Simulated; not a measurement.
Program: an electronic-structure code. Geometries: PBE0-D4/def2-TZVP. ΔE: electronic, gas phase. CCSD(T)/CBS adds triple-zeta CCSD(T) − MP2 to the extrapolated MP2 energy (def2 sets, frozen cores). Functionals use def2-TZVPP. For Ti outer-core shells are correlated without core-valence functions, which leaves a few kJ/mol of doubt a bond. Scalar relativity is left out up to krypton. Each species was taken in one conformer, which may not be the lowest.

`CC1=CC(C(F)(F)F)=[O+][Ti-]([CH3])([F])([Cl])[O]1` + `CCCCCCCO` → `CC1=CC(C(F)(F)F)=[O+][Ti-]([OH])([F])([Cl])[O]1` + `CCCCCCCC`  (formal exchange of groups at a Ti–C bond)

```
             level  ΔE (kJ/mol)
         r2SCAN-D4       -187.9
           PBE0-D4       -181.2
            r2SCAN       -188.0
           LC-ωPBE       -185.6
RPA@PBE/def2-TZVPP       -180.5
    MP2/def2-TZVPP       -189.5
     HF/def2-QZVPP       -178.2
     MP2/CBS(def2)       -185.3
```

What does CCSD(T)/CBS give? (An estimate is asked.)

Computed: -179.9 kJ/mol. The listed levels differ from it by -8.0, -1.3, -8.1, -5.7, -0.6, -9.6, 1.7, -5.4 kJ/mol.

Largest T1 diagnostic among the species: 0.021, so the coupled-cluster value is less sure than usual.

In def2-TZVPP, CCSD(T) changes the Hartree–Fock value by −6.0 kJ/mol (the triples alone add −5.8 kJ/mol) and MP2 changes it by −11.4 kJ/mol. At CCSD(T), def2-SVP lies −15.9 kJ/mol from the extrapolated value and def2-TZVPP −4.1 kJ/mol.

CCSD(T)/CBS has its own doubt, a few kJ/mol and more with outer-core shells, so smaller differences from it don't rank the levels.

Wall times of runs on species here (19 to 26 atoms): LC-wPBE/def2-TZVPP single point (3 runs), 3 to 6 s each; PBE0-D4/def2-TZVPP single point (4 runs), 2.5 to 9 s each; MP2/def2-QZVPP single point (4 runs), 8 to 18 s each; CCSD(T)/def2-TZVPP single point (4 runs), 26 s to 1.9 min each. They ran on one NVIDIA H100 GPU, with 4 to 11 threads of AMD EPYC 7R13 (where recorded). Some hosts and some GPUs were shared, and the program was a development build.
